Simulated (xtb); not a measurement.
Input for xtb:
```
$ xtb mol.xyz --gfn 2 --uhf 1 --opt vtight --json

# file mol.xyz
6

O      2.01999470    -0.01664404    -0.04712763
C      0.96500439    -0.45887518     0.26874302
C     -0.43658958     0.00651906    -0.00320013
F     -0.51158063     1.23234125    -0.60385734
F     -1.08383642     0.15986876     1.09534656
F     -1.08843680    -0.88152175    -0.74503901
```

**Question.** What does this run give for the total energy at the end of the optimisation, dipole moment?

**Answer.** 
| Item | Value |
|---|---|
| total energy at the end of the optimisation | -22.4327 Eh |
| dipole moment | 0.88 D |
